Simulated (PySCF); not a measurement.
Compound: phosphorus tribromide, PBr3.
Numbering: `[Br:1][P:2]([Br:3])[Br:4]`

Geometry (PBE0-D3(BJ)/def2-SVP, Å), atoms numbered from 1 in this order:
```xyz
4
PBr3 angstrom
Br     1.5052    0.7261   -1.1268
P      0.4179   -0.2037    0.5882
Br    -1.2017    1.2966    0.9460
Br    -0.7080   -1.8367   -0.4415
```

Level: PBE0/pcSseg-1 and CAM-B3LYP/def2-SVPD in PySCF, non-relativistic, on one gas-phase PBE0-D3(BJ)/def2-SVP geometry that isn't relaxed in the solvent. The solvent is an IEF-PCM continuum (cavity from Bondi-type radii × 1.2). Only the electrostatic response of the medium enters. Spin–orbit coupling is left out although an atom past zinc is present.

Gas phase at PBE0/pcSseg-1: HOMO -8.01 eV, LUMO -2.29 eV, dipole 0.47 D.

Q: What does the continuum do to the energy, the frontier levels and the dipole at PBE0/pcSseg-1 in cyclohexane and chloroform?

A: 
| solvent | ε | E(solvent) − E(gas) (kcal/mol) | polarisation term (kcal/mol) | distortion of the solute (kcal/mol) | HOMO (eV) | LUMO (eV) | dipole (D) |
| --- | --- | --- | --- | --- | --- | --- | --- |
| cyclohexane | 2.017 | -0.65 | -0.67 | 0.02 | -7.94 | -2.21 | 0.58 |
| chloroform | 4.711 | -1.22 | -1.30 | 0.08 | -7.90 | -2.17 | 0.70 |

The first energy column is the sum of the next two and covers electrostatics alone. From cyclohexane to chloroform the lowering changes by a factor 1.89, Onsager's factor (ε − 1)/(2ε + 1) by 1.76 and ε itself by 2.3.

Q: Which IAO charges (PBE0/pcSseg-1) respond most in chloroform (means over atoms taken as equivalent)?

A: 
```
      atoms                  environment  gas (e)  solvent (e)  change
         P2  three-coordinate phosphorus   +0.444       +0.461  +0.017
Br1/Br3/Br4          bromine bonded to P   -0.148       -0.154  -0.006
```

Gas phase at CAM-B3LYP/def2-SVPD: HOMO -9.21 eV, LUMO -1.40 eV, dipole 0.44 D.

Q: What does the continuum do to the energy, the frontier levels and the dipole at CAM-B3LYP/def2-SVPD in chloroform?

A: 
```json
{"solvent": "chloroform", "ε": "4.711", "E(solvent) − E(gas) (kcal/mol)": "-1.34", "polarisation term (kcal/mol)": "-1.42", "distortion of the solute (kcal/mol)": "0.08", "HOMO (eV)": "-9.08", "LUMO (eV)": "-1.26", "dipole (D)": "0.71"}
```

Q: How does the static polarisability (CAM-B3LYP/def2-SVPD, frozen core, with the continuum's full static response) change?

A: 
```
    medium  isotropic (au)  principal values (au)  ⟨r²⟩ of the electrons (bohr²)
       gas            93.9     71.4, 105.1, 105.3                         1693.1
chloroform           123.5     94.1, 138.1, 138.4                         1693.3
```

The isotropic value in chloroform is 1.32 times the gas-phase one; no cavity-field correction is applied. ⟨r²⟩ is taken about the centre of nuclear charge.

Wall time of the runs with 4 atoms in the input: PBE0/pcSseg-1 NMR shielding (3 runs), 16 to 17 s each; TDDFT CAM-B3LYP/def2-SVPD (2 runs), 20 s to 1.9 min each. They ran on one thread of Arm Neoverse V1. The times give a sense of scale, and aren't a controlled comparison. The hosts were shared with other jobs, which can slow a run.
